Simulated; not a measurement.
`CB(C)[SiH2]F` + H₂O → `CB(C)O` + `F[SiH3]` at 600 K and 1 bar (formal hydrolysis of a B–Si bond).

Calculated with an electronic-structure code (gas phase, PBE0-D4/def2-TZVP geometries, no zero-point term in ΔE). CBS: MP2 limit from def2 TZ/QZ plus the TZ coupled-cluster correction, frozen cores. This one scheme is used for every species. Each species was taken in one conformer, which may not be the lowest.

```tsv
species	CCSD(T)/CBS energy (Eh)	H − E (kJ/mol)	S (J/(mol·K))
`CB(C)[SiH2]F`	-494.64628	324.8	479.6
H₂O	-76.37941	76.8	212.8
`CB(C)O`	-180.36349	297.1	399.6
`F[SiH3]`	-390.72345	101.0	280.0
```

H − E and S are ideal-gas, rigid-rotor, harmonic terms from PBE0-D4/def2-TZVP, for one conformer and one mirror image of each species. 1 Eh = 2625.50 kJ/mol, R = 8.31446 J/(mol·K).

By hand: ΔE, ΔH, ΔS and ΔG.

ΔE = (-180.36349) + (-390.72345) − (-494.64628) − (-76.37941) = -0.06125 Eh = -160.8 kJ/mol. Δ(H − E) = 297.1 + 101.0 − 324.8 − 76.8 = -3.5, so ΔH = -164.3 kJ/mol. ΔS = 399.6 + 280.0 − 479.6 − 212.8 = -12.8 J/(mol·K). ΔG = -164.3 − 600 × (-12.8)/1000 = -156.6 kJ/mol.

By hand: the equilibrium constant, and the temperature at which ΔG would vanish if ΔH and ΔS stayed fixed.

log₁₀ K = −ΔG/(RT ln 10) = 13.6. ΔG = 0 at ΔH/ΔS = 12836 K, far beyond where these terms or the molecules hold.

The number of gas molecules stays the same, so ΔS is small and ΔH decides. A doubt of 5 kJ/mol in ΔE shifts log₁₀ K by 0.4 here. Other conformers and mirror images would add mixing entropy, several J/(mol·K) or more a flexible species. Modes under 60 cm⁻¹, often nearly free rotors, make the harmonic entropy too high. These are equilibria of isolated gas molecules and say nothing of rates. Largest T1 diagnostic: 0.011 (customary marks: 0.02 for closed shells, 0.045 for open ones).

Wall times of runs on species here (3 to 13 atoms): PBE0-D4/def2-TZVP relaxation (4 runs), 0.8 to 38 s each; PBE0-D4/def2-TZVP vibrational analysis (4 runs), 0.8 s to 3.3 min each. They ran on 2 to 4 threads of Intel Xeon Platinum 8488C (where recorded). Some hosts were shared, and the program was a development build.
